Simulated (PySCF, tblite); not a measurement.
Isomers of C8H14FP, one GFN2-xTB conformer each. Single-point energies are computed at PBE0/pcSseg-1 (PySCF, gas phase, no added dispersion term), electronic only.

Question: Rank them by PBE0/pcSseg-1 energy, lowest first (kJ/mol).
A. `[CH3:1][CH2:2][C:3]([CH3:4])([CH3:5])[P:6]=[C:7]=[C:8]([CH3:9])[F:10]` with C1–C2–C3–C4 59°, C2–C3–P6–C7 -60°
B. `[CH3:1]/[C:2]([F:3])=[P:4]\[CH:5]1[CH2:6][CH2:7][CH2:8][CH2:9][CH2:10]1` with C2–P4–C5–C6 156°, P4–C5–C6–C7 180°, C5–C6–C7–C8 -58°, C6–C7–C8–C9 57°, C7–C8–C9–C10 -57°
C. `[CH3:1][CH2:2][CH2:3][P:4]1[CH2:5][C:6]([CH3:7])=[C:8]([F:9])[CH2:10]1` with C1–C2–C3–P4 -177°, C2–C3–P4–C5 -174°, C3–P4–C5–C6 81°, P4–C5–C6–C7 -168°, C6–C8–C10–P4 -13°, C3–P4–C10–C8 -80°
D. `CC(C)(C)P1CCC=C1F`

Answer: C (0.0), D (37.1), B (40.5), A (153.2).

As drawn, the highest has cumulated double bonds, which the lowest lacks. Neighbours about 10 kJ/mol apart or less (CC(C)(C)P1CCC=C1F and C/C(F)=P\C1CCCCC1) can change places with a better method, another conformer or zero-point energy. GFN2-xTB itself gives, in the same order: 0.0, 24.3, 19.5, 149.6. Both levels put the same isomer lowest; measured from each level's own lowest isomer, the values differ by up to 21.0 kJ/mol (C/C(F)=P\C1CCCCC1: 19.5 against 40.5).

Which frontier levels, dipoles and rotational constants go with these structures?

| SMILES | HOMO (eV, PBE0/pcSseg-1) | LUMO (eV) | dipole (D) | A, B, C (MHz) |
| --- | --- | --- | --- | --- |
| CCCP1CC(C)=C(F)C1 | -6.73 | 0.61 | 1.23 | 1692, 647.1, 609.7 |
| CC(C)(C)P1CCC=C1F | -6.41 | 0.08 | 2.47 | 1559, 1029, 818.1 |
| C/C(F)=P\C1CCCCC1 | -6.70 | -1.20 | 3.08 | 2517, 575.3, 518.8 |
| CCC(C)(C)P=C=C(C)F | -6.71 | -1.80 | 2.05 | 1723, 661.1, 592.5 |

What happens when harmonic zero-point energies from GFN2-xTB frequencies are added?

```csv
SMILES,ZPE (kJ/mol),electronic (kJ/mol),with ZPE (kJ/mol)
CCCP1CC(C)=C(F)C1,524.4,0.0,0.0
CC(C)(C)P1CCC=C1F,525.9,37.1,38.6
C/C(F)=P\C1CCCCC1,535.3,40.5,51.3
CCC(C)(C)P=C=C(C)F,522.0,153.2,150.7
```

The zero-point energies span 13.3 kJ/mol. The order is unchanged.

Wall time of the runs with 24 atoms in the input, where recorded: PBE0/pcSseg-1 NMR shielding in PySCF (4 runs), 69 s to 2.7 min each. They ran on one thread of various Arm Neoverse processors (where recorded). The times give a sense of scale. Some hosts were shared with other jobs, which can slow a run.
